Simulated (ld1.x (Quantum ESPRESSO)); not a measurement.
PBE TM dataset for californium, scalar-relativistic all-electron reference.

- Element: californium
- Generator: ld1.x (Quantum ESPRESSO) 7.5
- Type: norm-conserving Troullier–Martins (Kleinman–Bylander form)
- Functional: PBE
- Relativity: scalar-relativistic
- Frozen core: [Rn]
- Valence charge: 12
- Reference configuration: 5f10 6d0 7s2 7p0
- Partial waves: 7s (bound): rc 2.80 bohr; 7p (bound, empty): rc 3.20 bohr; 5f (bound): rc 1.15 bohr; 6d (bound, empty): rc 3.85 bohr
- Local potential: the d channel
- Core correction: Bessel-smoothed model core inside 0.80 bohr

All-electron outer shells of the reference configuration (PBE, scalar-relativistic, ld1.x):

| shell | level (eV) | outermost node (bohr) | outermost maximum (bohr) |
| --- | --- | --- | --- |
| 6s | -56.30 | 0.69 | 1.18 |
| 6p | -24.14 | 0.79 | 1.44 |
| 5f | -4.06 | 0.38 | 0.87 |
| 7s | -3.97 | 1.56 | 3.29 |
| 7p | -0.87 | 2.05 | 5.09 |
| 6d | -0.76 | 0.95 | 2.44 |

(1) Estimate the cutoffs (Ry, on a coarse ladder) from which the occupation-weighted sum of valence levels, in a spherical-Bessel basis at the reference potential, stays within 10 and 1 mRy of its value at 400 Ry.

(2) What does a ghost test show?

(3) Which valence shell sets the plane-wave cutoff?

Results:

(1) 180 Ry and 200 Ry.

(2) Ghost state, extra bound levels that the all-electron valence spectrum of the same l lacks: s at -5.4 eV. A true bound ghost makes a file unfit for plane-wave use. The logarithmic derivative shows an extra or strongly shifted pseudo pole above the reference energy (p near 0.22 Ry).

(3) 5f: its level needs 180 Ry to come within 1 mRy, against 10 Ry for 7s.

Its largest configuration-test error is -3954 meV (5f8 6d0 7s0 7p0), which is poor. 4 of 7 tests not solved or not reliable. Not counted: 5f10 6d0 7s1 7p0 (solver errors, printed error -1095 eV); 5f9 6d1 7s1 7p0 (solver errors, printed error -3.5 eV); 5f9 6d0 7s2 7p0 (solver errors, printed error -1006 eV).

Timing: the calculation behind this took 5.9 s on one thread (processor not recorded).
